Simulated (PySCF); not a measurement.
Compound: 2-isopropyliminopropane, C6H13N.
Atom-mapped SMILES: `[CH3:1][C:2]([CH3:3])=[N:4][CH:5]([CH3:6])[CH3:7]` (hydrogens: H8, H9, H10 on C1; H11, H12, H13 on C3; H14 on C5; H15, H16, H17 on C6; H18, H19, H20 on C7)

The same species was optimised twice, with GFN2-xTB and with PBE0-D3(BJ)/def2-SVP (PySCF), and the same property calculations (PySCF, gas phase) were run on both structures.

```json
{"coordinate": "C2=N4 (Å)", "GFN2-xTB": "1.257", "PBE0-D3(BJ)/def2-SVP": "1.271", "change": "+0.014"}
{"coordinate": "N4–C5 (Å)", "GFN2-xTB": "1.440", "PBE0-D3(BJ)/def2-SVP": "1.446", "change": "+0.006"}
{"coordinate": "C5–C6 (Å)", "GFN2-xTB": "1.531", "PBE0-D3(BJ)/def2-SVP": "1.525", "change": "-0.006"}
{"coordinate": "C5–C7 (Å)", "GFN2-xTB": "1.529", "PBE0-D3(BJ)/def2-SVP": "1.524", "change": "-0.005"}
{"coordinate": "C1–C2 (Å)", "GFN2-xTB": "1.498", "PBE0-D3(BJ)/def2-SVP": "1.501", "change": "+0.003"}
{"coordinate": "C2–C3 (Å)", "GFN2-xTB": "1.512", "PBE0-D3(BJ)/def2-SVP": "1.515", "change": "+0.003"}
{"coordinate": "C2–N4–C5 (°)", "GFN2-xTB": "123.8", "PBE0-D3(BJ)/def2-SVP": "121.7", "change": "-2.1"}
{"coordinate": "C3–C2–N4 (°)", "GFN2-xTB": "126.9", "PBE0-D3(BJ)/def2-SVP": "125.7", "change": "-1.2"}
{"coordinate": "C6–C5–C7 (°)", "GFN2-xTB": "110.4", "PBE0-D3(BJ)/def2-SVP": "111.5", "change": "+1.1"}
{"coordinate": "N4–C5–C7 (°)", "GFN2-xTB": "107.7", "PBE0-D3(BJ)/def2-SVP": "108.4", "change": "+0.7"}
{"coordinate": "C1–C2–N4 (°)", "GFN2-xTB": "117.7", "PBE0-D3(BJ)/def2-SVP": "118.3", "change": "+0.6"}
{"coordinate": "C1–C2–C3 (°)", "GFN2-xTB": "115.4", "PBE0-D3(BJ)/def2-SVP": "116.0", "change": "+0.6"}
{"coordinate": "N4–C5–C6 (°)", "GFN2-xTB": "108.2", "PBE0-D3(BJ)/def2-SVP": "108.4", "change": "+0.2"}
{"coordinate": "C2–N4–C5–C6 (°)", "GFN2-xTB": "-99", "PBE0-D3(BJ)/def2-SVP": "-109", "change": "-10"}
```

Rotational constants: A = 4298, B = 1542, C = 1418 MHz (GFN2-xTB) against A = 4251, B = 1507, C = 1444 MHz (PBE0-D3(BJ)/def2-SVP). Point groups within 0.08 Å: C1 and C1.

On the GFN2-xTB structure: lowest singlet, TDDFT (eV) 5.16 [CAM-B3LYP/def2-SVPD]; isotropic polarisability (au) 82.8 [CAM-B3LYP/def2-SVPD]; HOMO (eV) -8.13 [CAM-B3LYP/def2-SVPD]; LUMO (eV) 1.23 [CAM-B3LYP/def2-SVPD]; dipole (D) 1.90 [CAM-B3LYP/def2-SVPD].

Question: What do these properties become on the PBE0-D3(BJ)/def2-SVP structure?

Answer: 
```csv
property,level,on GFN2-xTB,on PBE0-D3(BJ)/def2-SVP,change
"lowest singlet, TDDFT (eV)",CAM-B3LYP/def2-SVPD,5.16,5.17,+0.01
isotropic polarisability (au),CAM-B3LYP/def2-SVPD,82.8,84.2,+1.4
HOMO (eV),CAM-B3LYP/def2-SVPD,-8.13,-8.26,-0.13
LUMO (eV),CAM-B3LYP/def2-SVPD,1.23,1.21,-0.02
dipole (D),CAM-B3LYP/def2-SVPD,1.90,1.96,+0.06
"energy, GFN2-xTB geometry as zero (kcal/mol)",CAM-B3LYP/def2-SVPD,0.0,-1.1,-1.1
```

The heavy atoms differ by 0.099 Å rms after alignment. Among bonds between heavy atoms C2=N4 changes most (+0.014 Å). Changes are differences of the printed values. Neither structure is proved a minimum here.

Conformer computed: `[CH3:1][C:2]([CH3:3])=[N:4][CH:5]([CH3:6])[CH3:7]`: C2–N4–C5–C6 -109°.

Wall-clock times with 20 atoms in the input: TDDFT CAM-B3LYP/def2-SVPD (2 runs), 62 s to 1.7 min each; PBE0-D3(BJ)/def2-SVP geometry optimisation, 88 s. They ran on one thread of Arm Neoverse V1 (where recorded). This isn't a like-for-like benchmark. Some hosts were shared with other jobs, which can slow a run.
